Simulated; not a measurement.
Values are calculated unless marked as measured or tabulated.
Es2+, 97 electrons, occupied as [Hg] 5f(up 5.5, down 5.5) 7s2 6p(up 2, down 2) (fractional occupations, a model configuration). Level of theory: scalar-relativistic Kohn-Sham, PBE, spin-polarised, spherical densities, point nucleus (a radial shooting solver on a logarithmic mesh with Libxc functionals).

Unscreened Slater integrals over Kohn-Sham orbitals (hartree). They are taken over the spin-up orbitals.

| integral | value |
|---|---|
| F0(7s,7s) | 0.29576 |
| F0(7s,5f) | 0.37137 |
| G3(7s,5f) | 0.023112 |
| F0(7s,6p) | 0.35623 |
| G1(7s,6p) | 0.041126 |
| F0(7s,6s) | 0.36626 |
| G0(7s,6s) | 0.016545 |
| F0(5f,5f) | 0.82849 |
| F2(5f,5f) | 0.41022 |
| F4(5f,5f) | 0.26745 |
| F6(5f,5f) | 0.19623 |
| F0(5f,6p) | 0.64936 |
| F2(5f,6p) | 0.28402 |
| G2(5f,6p) | 0.18255 |
| G4(5f,6p) | 0.13536 |
| F0(5f,6s) | 0.75397 |
| G3(5f,6s) | 0.23391 |
| F0(6p,6p) | 0.57226 |
| F2(6p,6p) | 0.31361 |
| F0(6p,6s) | 0.62774 |
| G1(6p,6s) | 0.38398 |
| F0(6s,6s) | 0.71239 |

Derived for the open shells (J is the average intra-shell exchange parameter used in DFT+U). 5f: F4/F2 = 0.652, F6/F2 = 0.478, J = (286 F2 + 195 F4 + 250 F6)/6435 = 0.03396 hartree. 6p: J = F2/5 = 0.06272 hartree.

Cost: the run behind this took 0.97 s of wall time on one thread (processor not recorded).
